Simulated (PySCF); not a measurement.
Isomers of C8H15P.

All values: PBE0/pcSseg-1 (PySCF) at GFN2-xTB geometries, gas phase, one conformer each.

Task: Rank by HOMO–LUMO gap, lowest first.
A. `[CH:1]#[C:2][CH2:3][P:4](=[CH2:5])([CH2:6][CH3:7])[CH2:8][CH3:9]` with C2–C3–P4–C5 -148°, C3–P4–C6–C7 -69°, C3–P4–C8–C9 -59°
B. `[CH3:1][CH:2]([CH3:3])/[CH:4]=[P:5]\[CH:6]1[CH2:7][CH2:8][CH2:9]1` with C1–C2–C4–P5 119°, C4–P5–C6–C7 -177°, P5–C6–C7–C8 129°, C6–C7–C8–C9 -9°, C7–C8–C9–C6 9°, P5–C6–C9–C8 -127°
C. `[CH3:1][CH2:2][C:3]1=[C:4]([CH3:5])[CH2:6][P:7]([CH3:8])[CH2:9]1` with C1–C2–C3–C4 -89°, C3–C4–C6–P7 -17°, C4–C6–P7–C8 -76°, C6–P7–C9–C3 -20°, C2–C3–C9–P7 -164°
D. `[CH:1]#[C:2][P:3]([CH2:4][CH2:5][CH3:6])[CH:7]([CH3:8])[CH3:9]` with C2–P3–C4–C5 69°, P3–C4–C5–C6 179°, C2–P3–C7–C8 171°
E. `[CH:1]#[C:2][P@@:3]([CH3:4])(=[CH:5][CH3:6])[CH:7]([CH3:8])[CH3:9]` with C1–C2–P3–C4 -122°, C2–P3–C7–C8 169°
F. `[CH2:1]=[CH:2][P:3]([CH:4]([CH3:5])[CH3:6])[CH:7]1[CH2:8][CH2:9]1` with C1–C2–P3–C4 127°, C2–P3–C4–C5 166°, C2–P3–C7–C8 87°

Result: E (4.85 eV), B (5.61 eV), A (5.87 eV), F (6.65 eV), D (6.86 eV), C (7.03 eV).

Task: Rank by the lowest Hirshfeld charge on any atom, highest value first.
A. `[CH2:1]=[CH:2][CH2:3][P:4]([CH:5]=[CH2:6])[CH:7]([CH3:8])[CH3:9]` with C1–C2–C3–P4 -112°, C2–C3–P4–C5 65°, C3–P4–C5–C6 -138°, C3–P4–C7–C8 -168°
B. `C1C[C@H]2CCC[C@@H](C1)P2`
C. `[CH:1]#[C:2][P@@:3]([CH3:4])(=[CH:5][CH3:6])[CH:7]([CH3:8])[CH3:9]` with C1–C2–P3–C4 -122°, C2–P3–C7–C8 169°
D. `[CH:1]#[C:2][CH2:3][P:4](=[CH2:5])([CH2:6][CH3:7])[CH2:8][CH3:9]` with C2–C3–P4–C5 -148°, C3–P4–C6–C7 -69°, C3–P4–C8–C9 -59°
E. `[CH3:1][CH2:2][C:3]1=[C:4]([CH3:5])[CH2:6][P:7]([CH3:8])[CH2:9]1` with C1–C2–C3–C4 -89°, C3–C4–C6–P7 -17°, C4–C6–P7–C8 -76°, C6–P7–C9–C3 -20°, C2–C3–C9–P7 -164°

Result: B (-0.074 e), A (-0.126 e), E (-0.172 e), C (-0.222 e), D (-0.327 e).

Task: Rank by the lowest IAO charge on any atom, highest value first.
A. `[CH:1]#[C:2][P@@:3]([CH3:4])(=[CH:5][CH3:6])[CH:7]([CH3:8])[CH3:9]` with C1–C2–P3–C4 -122°, C2–P3–C7–C8 169°
B. `[CH3:1][CH2:2][P:3]1[CH2:4][C:5]([CH3:6])=[C:7]([CH3:8])[CH2:9]1` with C1–C2–P3–C4 -83°, C2–P3–C4–C5 -78°, P3–C4–C5–C6 167°, C5–C7–C9–P3 15°, C2–P3–C9–C7 79°
C. `[CH3:1][CH2:2][C:3]1=[C:4]([CH3:5])[CH2:6][P:7]([CH3:8])[CH2:9]1` with C1–C2–C3–C4 -89°, C3–C4–C6–P7 -17°, C4–C6–P7–C8 -76°, C6–P7–C9–C3 -20°, C2–C3–C9–P7 -164°
D. `C1C[C@H]2CCC[C@@H](C1)P2`
E. `[CH:1]#[C:2][P:3]([CH2:4][CH2:5][CH3:6])[CH:7]([CH3:8])[CH3:9]` with C2–P3–C4–C5 69°, P3–C4–C5–C6 179°, C2–P3–C7–C8 171°
F. `[CH:1]#[C:2][CH2:3][P:4](=[CH2:5])([CH2:6][CH3:7])[CH2:8][CH3:9]` with C2–C3–P4–C5 -148°, C3–P4–C6–C7 -69°, C3–P4–C8–C9 -59°

Result: D (-0.279 e), E (-0.421 e), B (-0.445 e), C (-0.611 e), A (-0.694 e), F (-0.934 e).

All values together:

| SMILES | μ (D) | HOMO (eV) | LUMO (eV) | lowest IAO charge (e) | highest IAO charge (e) | lowest Hirshfeld charge (e) | highest Hirshfeld charge (e) |
| --- | --- | --- | --- | --- | --- | --- | --- |
| C1C[C@H]2CCC[C@@H](C1)P2 | 1.43 | -6.42 | 1.03 | -0.279 (C) | +0.297 (P) | -0.074 (C) | +0.094 (P) |
| C#C[P@@](C)(=CC)C(C)C | 2.14 | -5.00 | -0.16 | -0.694 (C) | +1.178 (P) | -0.222 (C) | +0.375 (P) |
| C=CP(C(C)C)C1CC1 | 1.18 | -6.74 | -0.09 | -0.418 (C) | +0.484 (P) | -0.126 (C) | +0.164 (P) |
| CCP1CC(C)=C(C)C1 | 1.61 | -6.45 | 0.68 | -0.445 (C) | +0.462 (P) | -0.122 (C) | +0.138 (P) |
| C=CP1CCC(C)CC1 | 1.35 | -6.40 | -0.14 | -0.435 (C) | +0.484 (P) | -0.118 (C) | +0.146 (P) |
| CCCPC1=CCCC1 | 1.28 | -6.30 | 0.30 | -0.423 (C) | +0.348 (P) | -0.116 (C) | +0.105 (P) |
| C=CCP(C=C)C(C)C | 1.09 | -6.69 | -0.12 | -0.432 (C) | +0.471 (P) | -0.126 (C) | +0.156 (P) |
| CCC1=C(C)CP(C)C1 | 1.66 | -6.44 | 0.59 | -0.611 (C) | +0.478 (P) | -0.172 (C) | +0.136 (P) |
| C=CC1CP(CCC)C1 | 1.23 | -6.39 | 0.03 | -0.438 (C) | +0.445 (P) | -0.118 (C) | +0.135 (P) |
| C#CCP(=C)(CC)CC | 3.08 | -5.17 | 0.70 | -0.934 (C) | +1.175 (P) | -0.327 (C) | +0.383 (P) |
| C#CP(CCC)C(C)C | 1.33 | -6.68 | 0.18 | -0.421 (C) | +0.527 (P) | -0.125 (C) | +0.187 (P) |
| CC(C)/C=P\C1CCC1 | 1.83 | -6.82 | -1.21 | -0.412 (C) | +0.320 (P) | -0.116 (C) | +0.076 (P) |

Conformers: `[CH:1]#[C:2][P@@:3]([CH3:4])(=[CH:5][CH3:6])[CH:7]([CH3:8])[CH3:9]` with C1–C2–P3–C4 -122°, C2–P3–C7–C8 169°; `[CH2:1]=[CH:2][P:3]([CH:4]([CH3:5])[CH3:6])[CH:7]1[CH2:8][CH2:9]1` with C1–C2–P3–C4 127°, C2–P3–C4–C5 166°, C2–P3–C7–C8 87°; `[CH3:1][CH2:2][P:3]1[CH2:4][C:5]([CH3:6])=[C:7]([CH3:8])[CH2:9]1` with C1–C2–P3–C4 -83°, C2–P3–C4–C5 -78°, P3–C4–C5–C6 167°, C5–C7–C9–P3 15°, C2–P3–C9–C7 79°; `[CH2:1]=[CH:2][P:3]1[CH2:4][CH2:5][CH:6]([CH3:7])[CH2:8][CH2:9]1` with C1–C2–P3–C4 78°, C2–P3–C4–C5 160°, P3–C4–C5–C6 -66°, C4–C5–C6–C7 -176°, C5–C6–C8–C9 -62°; `[CH3:1][CH2:2][CH2:3][PH:4][C:5]1=[CH:6][CH2:7][CH2:8][CH2:9]1` with C1–C2–C3–P4 -178°, C2–C3–P4–C5 -167°, C3–P4–C5–C6 115°, C5–C6–C7–C8 13°, C6–C7–C8–C9 -21°, C7–C8–C9–C5 21°, P4–C5–C9–C8 172°; `[CH2:1]=[CH:2][CH2:3][P:4]([CH:5]=[CH2:6])[CH:7]([CH3:8])[CH3:9]` with C1–C2–C3–P4 -112°, C2–C3–P4–C5 65°, C3–P4–C5–C6 -138°, C3–P4–C7–C8 -168°; `[CH3:1][CH2:2][C:3]1=[C:4]([CH3:5])[CH2:6][P:7]([CH3:8])[CH2:9]1` with C1–C2–C3–C4 -89°, C3–C4–C6–P7 -17°, C4–C6–P7–C8 -76°, C6–P7–C9–C3 -20°, C2–C3–C9–P7 -164°; `[CH2:1]=[CH:2][CH:3]1[CH2:4][P:5]([CH2:6][CH2:7][CH3:8])[CH2:9]1` with C1–C2–C3–C4 124°, C4–P5–C6–C7 -165°, P5–C6–C7–C8 -179°, C2–C3–C4–P5 134°, C3–C4–P5–C6 86°, C4–P5–C9–C3 11°, C2–C3–C9–P5 -134°; `[CH:1]#[C:2][CH2:3][P:4](=[CH2:5])([CH2:6][CH3:7])[CH2:8][CH3:9]` with C2–C3–P4–C5 -148°, C3–P4–C6–C7 -69°, C3–P4–C8–C9 -59°; `[CH:1]#[C:2][P:3]([CH2:4][CH2:5][CH3:6])[CH:7]([CH3:8])[CH3:9]` with C2–P3–C4–C5 69°, P3–C4–C5–C6 179°, C2–P3–C7–C8 171°; `[CH3:1][CH:2]([CH3:3])/[CH:4]=[P:5]\[CH:6]1[CH2:7][CH2:8][CH2:9]1` with C1–C2–C4–P5 119°, C4–P5–C6–C7 -177°, P5–C6–C7–C8 129°, C6–C7–C8–C9 -9°, C7–C8–C9–C6 9°, P5–C6–C9–C8 -127°.

Cost: 12 timed runs behind this (PBE0/pcSseg-1 NMR shielding; inputs of 24 atoms) took 51 s to 2.5 min of wall time each (median 93 s), on one thread of various Arm Neoverse and Intel Xeon processors (where recorded). Some hosts were shared with other jobs, which can slow a run.
